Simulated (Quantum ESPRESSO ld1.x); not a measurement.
Problem. Fr3+, 84 electrons, occupied as [Hg] 6p4 (the NIST ground configuration). Calculated with ld1.x of Quantum ESPRESSO 7.5: scalar-relativistic Kohn-Sham, LDA (Slater exchange, VWN5 correlation), spin-polarised, spherical densities, point nucleus; open shells are filled with parallel spins first. Some entries of the table are withheld. Estimate them.

| orbital | occ. | eigenvalue (hartree) | <r> (bohr) |
|---|---|---|---|
| 1s up | 1 | -3725.34 | 0.01480 |
| 1s down | 1 | -3725.34 | 0.01480 |
| 2s up | 1 | -682.401 | 0.06221 |
| 2s down | 1 | -682.399 | 0.06221 |
| 2p up | 3 | -576.968 | 0.05720 |
| 2p down | 3 | -576.966 | 0.05720 |
| 3s up | 1 | -169.098 | 0.1605 |
| 3s down | 1 | -169.096 | 0.1605 |
| 3p up | 3 | -139.401 | 0.1636 |
| 3p down | 3 | -139.400 | 0.1636 |
| 3d up | 5 | -111.432 | 0.1484 |
| 3d down | 5 | -111.430 | 0.1484 |
| 4s up | 1 | -41.6668 | 0.3503 |
| 4s down | 1 | -41.6644 | 0.3503 |
| 4p up | 3 | -31.9492 | 0.3754 |
| 4p down | 3 | -31.9466 | 0.3754 |
| 4d up | 5 | -21.4398 | 0.3916 |
| 4d down | 5 | -21.4370 | 0.3916 |
| 4f up | 7 | -10.0232 | 0.3972 |
| 4f down | 7 | -10.0202 | 0.3971 |
| 5s up | 1 | -9.18926 | 0.7489 |
| 5s down | 1 | -9.18298 | 0.7488 |
| 5p up | 3 | -6.30754 | 0.8469 |
| 5p down | 3 | -6.30041 | 0.8463 |
| 5d up | 5 | -3.14778 | 1.032 |
| 5d down | 5 | -3.13490 | 1.028 |
| 6s up | 1 | -2.04176 | 1.707 |
| 6s down | 1 | -1.99688 | 1.701 |
| 6p up | 3 | -1.38544 | 2.067 |
| 6p down | 1 | -1.33603 | 2.074 |
| 6d up | 0 | (1) | 2.898 |
| 7s up | 0 | -0.71079 | (2) |
| 6d down | 0 | (3) | 2.971 |
| 7s down | 0 | -0.69148 | (4) |
| 5f up | 0 | -0.63047 | 2.108 |
| 5f down | 0 | -0.59246 | 2.132 |
| 7p up | 0 | (5) | 4.378 |
| 7p down | 0 | (6) | 4.457 |

Solution. 
(1) 6d up eigenvalue (hartree): -0.73052
(2) 7s up <r> (bohr): 3.612
(3) 6d down eigenvalue (hartree): -0.69424
(4) 7s down <r> (bohr): 3.675
(5) 7p up eigenvalue (hartree): -0.52519
(6) 7p down eigenvalue (hartree): -0.51353

Cost: the run behind this took 0.98 s on one thread (processor not recorded).
